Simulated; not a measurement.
Values are calculated unless marked as measured or tabulated.
Problem. The mean radii <r> (bohr) of the occupied orbitals of an atom or ion are listed with their occupations. Code: a radial shooting solver on a logarithmic mesh with Libxc functionals. Model: non-relativistic Kohn-Sham, LDA (Slater exchange, Perdew-Wang correlation), spin-unpolarised, spherical densities, point nucleus.

| orbital | occ. | <r> |
|---|---|---|
| 1s | 2 | 0.01468 |
| 2s | 2 | 0.06115 |
| 2p | 6 | 0.05149 |
| 3s | 2 | 0.1508 |
| 3p | 6 | 0.1425 |
| 3d | 10 | 0.1229 |
| 4s | 2 | 0.3134 |
| 4p | 6 | 0.3107 |
| 4d | 10 | 0.3022 |
| 4f | 14 | 0.2805 |
| 5s | 2 | 0.5871 |
| 5p | 6 | 0.5965 |
| 5d | 4 | 0.6151 |

Name the element and its charge.

Solution. Z = 103, lawrencium, charge +31: Lr31+ in [Xe] 4f14 5d4. The 1s radius gives Z: for a bare nucleus <r> = 1.5/Z, 0.01456 bohr for Z = 103, and screening makes it slightly larger (0.01468 here). The occupations add up to 72, and the charge is Z minus that.

Run time: the calculation behind this took 0.1 s (wall time) on one thread (processor not recorded).
